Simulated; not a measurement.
A nudged elastic band was laid between two geometries of CH$_{5}$B$_{2}$Cl (9 atoms, charge 0, multiplicity 1).

Computed with RKS PBE-D4/def2-SVPD.

```json
{
  "movable images": "5",
  "climbing image": "yes",
  "spring": "5.0 eV/Å²",
  "optimiser": "quadratic models (default)",
  "start path": "IDPP",
  "force threshold": "0.05 eV/Å",
  "iteration limit": "60",
  "end points": "relaxed"
}
```

Image 0:

```xyz
9
Properties=species:S:1:pos:R:3
B -0.655 1.150 0.046
C 0.117 -0.064 0.651
B 0.565 -0.950 -0.550
Cl -0.176 -2.530 -0.840
H -0.084 1.927 -0.692
H -1.833 1.317 0.281
H 1.083 0.367 1.011
H -0.419 -0.614 1.444
H 1.402 -0.603 -1.351
```

Image 6:

```xyz
9
Properties=species:S:1:pos:R:3
B -0.438 1.249 -0.017
C 0.274 0.006 0.605
B 0.120 -1.156 -0.421
Cl 1.513 -1.751 -1.335
H 0.186 2.251 -0.293
H -1.628 1.211 -0.253
H 1.311 0.181 0.941
H -0.397 -0.309 1.441
H -0.941 -1.682 -0.668
```

(1) What changes between the two ends?

(2) What energy profile does the band end with?

(3) What is the geometry of the highest image?

(4) What are the harmonic wavenumbers there?

Answers

(1) No bond is made or broken. The dihedral H8–C2–B3–Cl4 goes from 19 to -141°. The two ends are copies of one structure, up to a mirror image or an exchange of like atoms.

(2) It converged. The highest image is number 3 of 0 to 6, 0.131 eV above the ends, which have the same energy within 2 meV. A vibrational analysis at the climbing image gives one clearly imaginary mode, 128i cm⁻¹: a first-order saddle point.

```csv
image,path coordinate (Å),energy (eV),dihedral H8–C2–B3–Cl4 (°)
0,0.00,0.000,19
1,0.72,0.027,-3
2,1.44,0.091,-28
3,2.16,0.131,-57
4,2.88,0.090,-86
5,3.60,0.026,-114
6,4.32,0.000,-141
```

(3) 
```xyz
9
Properties=species:S:1:pos:R:3:forces:R:3
B -0.489 1.296 0.045 0.00 -0.01 -0.01
C 0.065 -0.031 0.626 0.00 0.00 0.03
B 0.327 -0.991 -0.594 0.01 -0.01 0.00
Cl 0.972 -2.618 -0.318 -0.01 0.01 0.00
H 0.265 2.181 -0.304 0.00 0.00 0.00
H -1.680 1.438 -0.146 0.00 0.00 0.00
H 1.041 0.043 1.156 0.00 0.00 -0.01
H -0.627 -0.591 1.294 0.00 0.00 -0.01
H 0.128 -0.726 -1.760 0.00 0.00 0.00
```

(4) 128i, 120, 204, 306, 515, 677, 749, 907, 918, 921, 998, 1040, 1052, 1155, 1207, 1321, 2509, 2567, 2593, 2952, 3004 cm⁻¹.

Time of the run: 27 s on 2 threads of Intel(R) Xeon(R) 6975P-C (Granite Rapids) (shared host), peak memory 0.17 GiB.
